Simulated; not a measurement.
Reaction (redistribution): `F[SiH2]N[SiH2]Cl` + `C[SiH2]B(N)F` → `NB(F)[SiH2]Cl` + `C[SiH2]N[SiH2]F`

Isolated molecules relaxed with PBE0-D4/def2-TZVP; ΔE leaves out vibrations. CBS: MP2 limit from def2 TZ/QZ plus the TZ coupled-cluster correction, frozen cores. DFT in def2-TZVPP. One conformer a species, not always the lowest.

| level | ΔE (kJ/mol) |
| --- | --- |
| B2PLYP | 0.6 |
| PBE | 0.9 |
| r2SCAN | 0.5 |
| SCS-MP2/def2-TZVPP | 0.7 |

Question: What does CCSD(T)/CBS give? (An estimate is asked.)

Answer: Computed: +0.1 kJ/mol. The listed levels differ from it by 0.5, 0.8, 0.4, 0.6 kJ/mol.

Largest T1 diagnostic among the species: 0.012.

CCSD(T)/CBS has its own doubt, a few kJ/mol and more with outer-core shells, so smaller differences from it don't rank the levels.

Wall-clock times of runs on species here: PBE0-D4/def2-TZVP vibrational analysis (3 runs), 1.8 to 2 min each. They ran on 4 threads of Intel Xeon Platinum 8375C or Intel Xeon Platinum 8581C (where recorded). Some shared hosts; development build.
